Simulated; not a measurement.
Geometry optimisation, UHF/def2-SVP.

Input:

```yaml
crystal:
  periodic: [false, false, false]
  atoms:
    - { symbol: O, position_ang: [0.114, 1.0109, -1.0512] }
    - { symbol: C, position_ang: [0.1976, 0.1173, -0.0299] }
    - { symbol: S, position_ang: [1.9108, -0.3859, 0.0648] }
    - { symbol: S, position_ang: [-0.7594, -1.3337, -0.3703] }
    - { symbol: Se, position_ang: [-0.3171, 0.9147, 1.6568] }
    - { symbol: H, position_ang: [0.70927, 1.61396, 2.55038] }
    - { symbol: H, position_ang: [2.0108, -0.8319, -1.2525] }
    - { symbol: H, position_ang: [-0.4067, -1.9866, 0.809] }
    - { symbol: H, position_ang: [-1.7691, 1.1206, 1.2523] }
magnetization:
  spin_polarized: true
basis:
  gaussian: { orbitals: def2-SVP }
hamiltonian:
  xc: hf
relax:
  f_tol: 0.02
  max_steps: 50
```

Launched with:

```bash
$ dft run input.yaml --threads 2 --pin off --max-ram 3072MiB --backend cpu --events-out ev --progress --plain --runs-dir out
```

Where does it end, and by what steps?

The run ended unconverged. After 49 steps the energy has fallen by 6.229 eV; O1 moved furthest, 2.23 Å. The start is strongly strained (largest force component 9 eV/Å), so its close contacts needn't be bonds. Parted: C2–Se5.

```csv
step,energy less start (eV),largest force component (eV/Å),accepted
0,0.0000,8.812,yes
2,-3.8184,2.755,yes
4,-5.3907,0.757,yes
6,-5.8071,0.229,yes
8,-5.8721,0.155,yes
10,-5.9011,0.243,yes
12,-5.9931,1.211,yes
14,-6.0802,1.323,yes
16,-6.1799,0.236,yes
18,-6.1961,0.101,yes
20,-6.1969,0.038,yes
22,-6.1972,0.053,yes
24,-6.1976,0.139,yes
26,-6.1984,0.036,yes
28,-6.1903,0.596,no
30,-6.2012,0.128,yes
32,-6.2025,0.117,yes
34,-6.2034,0.085,yes
36,-6.2054,0.083,yes
38,-6.2087,0.274,yes
40,-6.2050,0.847,no
42,-6.2162,0.315,yes
44,-6.2213,0.178,yes
46,-6.2268,0.048,yes
48,-6.2275,0.022,yes
49,-6.2291,0.301,yes
```

```xyz
9
Properties=species:S:1:pos:R:3
O 0.501 -0.648 -2.486
C 0.432 -0.720 -1.314
S 1.803 -0.365 -0.218
S -1.081 -1.208 -0.511
Se -0.829 0.991 3.326
H 0.457 1.547 2.935
H 2.645 -0.057 -1.208
H -0.673 -1.085 0.756
H -1.565 1.784 2.348
```

Time of the run: 2.5 min on 2 threads of INTEL(R) XEON(R) PLATINUM 8581C CPU @ 2.10GHz (Emerald Rapids), with other jobs on the host, peak memory 0.46 GiB.
